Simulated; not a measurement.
Charge is removed step by step from the 3p1/2 level of the neptunium ion Np79+, starting from [Ne] 3s2 3p(1/2: 2, 3/2: 0). Level of theory: Dirac Kohn-Sham, PBE, spin-unpolarised, spherical densities, point nucleus (a radial shooting solver on a logarithmic mesh with Libxc functionals). At the starting occupation the eigenvalue is -11689.4 eV. Estimate the energy to remove one whole electron from this level, the eigenvalue at the end, and how far E(n) bends from a straight line.

Answer. Delta-SCF 11781.5 eV; final eigenvalue -11873.5 eV; the deviation from the straight line is -23.013 eV at 0.5 electron removed, the largest on the grid computed. Slater's transition state (half an electron removed) gives 11781.5 eV. Integrating minus the eigenvalue over the occupation (Janak's theorem) gives 11781.5 eV. The mean slope of the eigenvalue, de/dn, is 184 eV per electron. Ionisation energy of Np79+ in the NIST Atomic Spectra Database: 11730 eV (theoretical).

Beside tabulated values, note that spin-unpolarised runs miss the spin-polarisation part of the exchange energy of open shells.

Timing: 9 timed runs behind this took 0.08 to 0.11 s of wall time each (median 0.09 s), on one thread (processor not recorded).
